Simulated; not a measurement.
The input (input.yaml):

```yaml
crystal:
  periodic: [false, false, false]
  atoms:
    - { symbol: B, position_ang: [0.0, 0.0, 0.0] }
    - { symbol: H, position_ang: [0.0, 0.0, 1.44] }
    - { symbol: "N", position_ang: [1.3423, 0.0, -0.775] }
    - { symbol: H, position_ang: [1.8089, -0.9179, -1.0268] }
    - { symbol: H, position_ang: [1.7937, 0.9179, -1.0532] }
    - { symbol: O, position_ang: [-1.2211, 0.0, -0.705] }
    - { symbol: H, position_ang: [-1.7308, -0.8467, -0.4965] }
    - { symbol: Si, position_ang: [0.0, 0.0, 3.2] }
    - { symbol: H, position_ang: [-0.7436, -1.1581, 3.6874] }
    - { symbol: H, position_ang: [1.3747, -0.0649, 3.6874] }
    - { symbol: H, position_ang: [-0.6311, 1.223, 3.6874] }
magnetization:
  spin_polarized: true
  initial_magnetization: 1
basis:
  gaussian: { orbitals: def2-SVP }
hamiltonian:
  xc: b3lyp
relax:
  f_tol: 0.15
  max_steps: 25
  restrain:
    - { distance: [1, 7], at: 1.46, k: 30.0 }
    - { distance: [0, 1], at: 2.39, k: 30.0 }
```

Command:

```bash
$ dft run input.yaml --threads 4 --pin off --max-ram 5120MiB --backend cpu --events-out ev --progress --plain --runs-dir out
```

Hardware: 4 threads of Intel(R) Xeon(R) Platinum 8259CL CPU @ 2.50GHz (Skylake/Cascade Lake), with other jobs on the host.

Q: Roughly how long does this run take, and how much memory?

A: 22 s, with a peak of 0.27 GiB, for 11 ionic steps.
